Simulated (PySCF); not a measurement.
The same groups moved round the core (azulene methoxy). All species are isolated molecules in the gas phase. One relaxed conformer stands for each flexible species; it need not be the lowest. Strings in code marks are SMILES.

The S1 excitation (TDA) from two functionals at the same geometries (PBE0-D4/def2-SVP), both in PySCF: PBE-D3(BJ)/def2-TZVP and PBE0-D4/def2-TZVP. Excitations are Tamm–Dancoff values on a coarser integration grid. The basis has no diffuse functions, so Rydberg states are missing or too high.

```
species                                       PBE-D3(BJ)/def2-TZVP (eV)  PBE0-D4/def2-TZVP (eV)
--------------------------------------------  -------------------------  ----------------------
`COc1cc2cccccc-2c1` (C–O–C–C torsion 0°)                           2.65                    2.78
`COc1ccc2cccc-2cc1` (C–O–C–C torsion 0°)                           2.51                    2.66
`c1ccc2cc(OC)cccc1-2` (C–O–C–C torsion 180°)                       2.14                    2.28
```

Over these rows, drawn at random from the members with no instability flagged (it was tested for open shells, ions and some series alone), PBE minus PBE0-D4: mean -0.14 eV, from -0.16 eV to -0.13 eV.
